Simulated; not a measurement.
Ti+, configuration [Ne] 3s2 3p4 3d2 4s1 4p2 (not the ground configuration).

Method: non-relativistic Kohn-Sham, PBEsol, spin-polarised, spherical densities, point nucleus; open shells are filled with parallel spins first; computed with a radial shooting solver on a logarithmic mesh with Libxc functionals.

Energy parts (eV):
| part | energy |
|---|---|
| total | -22988.452 |
| kinetic | 22967.050 |
| electron-nucleus | -54021.243 |
| Hartree | 9154.444 |
| exchange-correlation | -1088.703 |

Orbitals (lengths in bohr, moments of r in powers of bohr; <r^-3> diverges for s and p1/2):
orbital,occ.,eigenvalue (eV),<r^-3>,<1/r>
1s up,1,-4861.636,-,21.51
1s down,1,-4860.698,-,21.51
2s up,1,-558.6099,-,4.491
2s down,1,-556.8958,-,4.497
2p up,3,-471.8938,258.4,4.432
2p down,3,-470.0832,258.8,4.436
3s up,1,-86.9394,-,1.433
3s down,1,-80.7786,-,1.421
3p up,3,-63.3666,33.12,1.327
3p down,1,-57.3661,32.33,1.313
3d up,2,-26.6733,2.954,1.074
3d down,0,-21.1781,2.868,1.054
4s up,1,-15.7348,-,0.4878
4p up,2,-10.7252,3.858,0.4196
4d up,0,-4.2867,0.2558,0.2868

The highest occupied level is 4p up at -10.725 eV. The configuration is held as typed, so some empty levels lie below it. The spin density at the nucleus is 5.144 e/bohr^3 (1s -0.663, 2s -0.606, 3s 0.782, 4s 5.630), a Fermi contact field of 270 T. Virial ratio -V/T = 2.00093.

Cost: the calculation behind this took 0.19 s (wall time) on one thread (processor not recorded).
